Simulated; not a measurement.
Cm XCIV, 3 electrons, occupied as [He] 2s1. Calculated with a radial shooting solver on a logarithmic mesh with Libxc functionals: scalar-relativistic Kohn-Sham, BLYP, spin-polarised, spherical densities, finite nucleus; open shells are filled with parallel spins first (spin-orbit coupling, left out, can overturn this in heavy ions); Fermi nuclear charge, rms radius 5.8153 fm.

Unscreened Slater integrals over Kohn-Sham orbitals (eV). They are taken over the spin-up orbitals.

\begin{tabular}{lr}
integral & value \\ \hline
F0(2s,2s) & 476.77 \\
F0(2s,1s) & 684.16 \\
G0(2s,1s) & 76.983 \\
F0(1s,1s) & 2056.0 \\
\end{tabular}

Time and hardware: the calculation behind this took 0.06 s of wall time on one thread (processor not recorded).
